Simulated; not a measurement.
No93+, configuration [He] 2s2 2p5 (the NIST ground configuration).

Method: Dirac Kohn-Sham, B86b exchange with PBE correlation, spin-unpolarised, spherical densities, finite nucleus; open shells fill j = l - 1/2 first; Fermi nuclear charge, rms radius 5.9 fm (estimated from 0.836 A^(1/3) + 0.57 fm); computed with a radial shooting solver on a logarithmic mesh with Libxc functionals.

Energy parts (eV):
| part | energy |
|---|---|
| total | -601493.35 |
| kinetic | 861744.83 |
| electron-nucleus | -1486934.09 |
| Hartree | 29274.41 |
| exchange-correlation | -5578.49 |

Orbitals (lengths in bohr, moments of r in powers of bohr; r(90%) holds 90 % of the orbital's charge):
| orbital | occ. | eigenvalue (eV) | r(90%) | <r> | <1/r> |
|---|---|---|---|---|---|
| 1s1/2 | 2 | -160660.6 | 0.0218 | 0.01161 | 149.6 |
| 2s1/2 | 2 | -39433.66 | 0.0751 | 0.04707 | 39.52 |
| 2p1/2 | 2 | -38773.36 | 0.0641 | 0.03734 | 39.56 |
| 2p3/2 | 3 | -32020.45 | 0.0787 | 0.04854 | 26.24 |

The highest occupied level is 2p3/2 at -32020 eV. The density falls to 0.001 e/bohr^3 at r = 0.23 bohr. Summed over all electrons, <r^2> = 0.01795 bohr^2, which gives a Langevin (diamagnetic) susceptibility term of -0.0142 x 10^-6 cm^3/mol. The electron density at the nucleus is 1.376e+07 e/bohr^3.

Run time: the calculation behind this needed 0.04 s (wall time) on one thread (processor not recorded).
